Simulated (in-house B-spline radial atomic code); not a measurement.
## Ionising the bohrium ion Bh⁵⁺ with different functionals

Computed with a B-spline radial code for spherical atoms: four-component Dirac-Coulomb Hamiltonian, Fermi nucleus of rms radius 5.97332 fm, spin-restricted, spherical fractional occupations for the functionals. The ionisation energy is the difference of two self-consistent energies, [Rn] 5f14 6d2 → [Rn] 5f14 6d1, without Breit or QED terms; ε is the level of the shell that loses the electron (mean over j). The electron is taken from both j subshells in proportion to 2j + 1, so the result is a j average, not the step between ground levels.

Hybrids are left out here: with spherical fractional occupations of an open shell their exact exchange keeps a self-interaction that integer-occupation calculations don't have.

```
           method  rung  ΔSCF (eV)  -ε(6d) (eV)
         LDA VWN5   LDA      60.97        54.65
 relativistic LDA   LDA      60.97        54.65
         LDA PW92   LDA      60.96        54.65
LDA exchange-only   LDA      59.40        53.10
              PBE   GGA      60.51        54.20
           PBEsol   GGA      60.56        54.26
             BLYP   GGA      60.52        54.19
             RPBE   GGA      60.37        54.06
             PW91   GGA      60.62        54.31
             BP86   GGA      60.61        54.32
             AM05   GGA      60.56        54.26
             OLYP   GGA      60.47        54.14
```

Q: How do they compare with the NIST value?

A: NIST lists 62.1 eV ± 0.5 (semi-empirical, ground level to ground level). Errors run from -2.70 to -1.13 eV. The correlated functionals all miss on the same side by more than they spread, so the cause is common to them (Breit-QED terms, spin polarisation, the choice among j levels, multiplet and fine-structure energies, or a listed next ion that isn't the cheapest removal here) and closeness doesn't rank the functionals.

Time and hardware: 12 timed runs behind this needed 2.6 to 3 s of wall time each (median 2.8 s), on one thread (processor not recorded).
